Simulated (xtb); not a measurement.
C$_{2}$H$_{10}$Al$_{2}$O$_{4}$, singlet, geometry from GFN2-xTB (such geometries of metal compounds can be far from the true shape). Base run: GFN0-xTB (xtb).

xtb was given this input:
```
$ xtb mol.xyz --gfn 0 --json

# file mol.xyz
18

Al     1.27861664    -0.10478913    -0.00879224
Al    -1.27847983     0.10484609     0.02037651
C     -0.03670196     1.75562341    -0.31964601
H      0.98916116     1.90607584     0.06485734
H     -0.64017985     2.51850419     0.18371512
H     -0.01312590     2.02294181    -1.37683142
O      1.80905857    -0.01905133     1.54985466
H      2.01234836    -0.03476708     2.47020330
O      2.29792983     0.02830284    -1.29494058
H      2.83484455     0.05258999    -2.06927220
C      0.02934674    -1.75868539    -0.30314788
H     -0.98713227    -1.90523122     0.10693582
H      0.64463238    -2.51665061     0.19329687
H     -0.01915844    -2.03638178    -1.35680243
O     -1.77195451     0.03449775     1.59188330
H     -1.95345427     0.05928468     2.51657720
O     -2.32786724    -0.04076578    -1.23997014
H     -2.88291617    -0.07260220    -2.00112969
```

Each row names what was changed in the base input (with any setting that the change needs).

| change | ΔE vs base (kJ/mol) | HOMO-LUMO gap (eV) |
|---|---|---|
| base | 0.00 | 5.57 |
| etemp = 3000 | 0.00 | 5.57 |
| acc = 30 | 0.00 | 5.57 |
| etemp = 10000 | ___ | 5.57 |
| etemp = 5000 | -0.72 | 5.57 |
| etemp = 1000 | 0.00 | 5.57 |

**Question.** Some entries are withheld; supply them.

**Answer.** 
- etemp = 10000, ΔE vs base (kJ/mol): -60.8
